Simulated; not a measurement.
Fr-, configuration [Rn] 7s2. All-electron calculation, scalar-relativistic Kohn-Sham, PBE, spin-polarised, spherical densities, finite nucleus; Fermi nuclear charge, rms radius 5.6951 fm; hard spherical wall at 3.5 bohr. Program: a radial shooting solver on a logarithmic mesh with Libxc functionals.

Normalised radial functions P(r) = r R(r), r in bohr:

```
   r/bohr * 6p, o 6d, + 7s (the largest magnitude, 0.906, reaches the edge; | marks zero, & curves that meet)
0.0008733                             &+
 0.001146                             & +
 0.001517                             & +
 0.002007                             & +
 0.002634                             &  +
 0.003485                             &  +
 0.004575                             o* +
 0.006053                             o* +
 0.007945                             o* +
  0.01051                             o &
  0.01391                             o+*
  0.01826                            +o  *
  0.02416                          +  |o  *
  0.03171                         +   | o *
  0.04195                        +    |  o*
  0.05507                          +  | * o
  0.07286                           * |+    o
   0.0964                        *    |     &
   0.1265                       *     |   o  +
   0.1674                           * o +
   0.2198                      + o    |    *
   0.2908                    &        |       *
   0.3817                       o    +|   *
    0.505                       *     |  o       +
   0.6682                *            |           &
    0.877                      *   +  |            o
     1.16          +                  |   o   *
    1.523            +     o          |                    *
    2.015     o                       |       +                 *
    2.645     o                       |                  *       +
      3.5                             &
```

6p: eigenvalue 12.278 eV, 4 radial nodes at r = 0.0641, 0.183, 0.428, 1.01 bohr, <r> = 1.98 bohr, 90 % of the charge inside 2.69 bohr. 6d (empty): eigenvalue 34.014 eV, 3 radial nodes at r = 0.168, 0.459, 1.26 bohr, <r> = 2.18 bohr, 90 % of the charge inside 2.87 bohr. 7s: eigenvalue 48.396 eV, 6 radial nodes at r = 0.0170, 0.0690, 0.177, 0.391, 0.846, 1.88 bohr, <r> = 2.17 bohr, 90 % of the charge inside 3.00 bohr.

Run time: the calculation behind this took 0.27 s on one thread (processor not recorded).
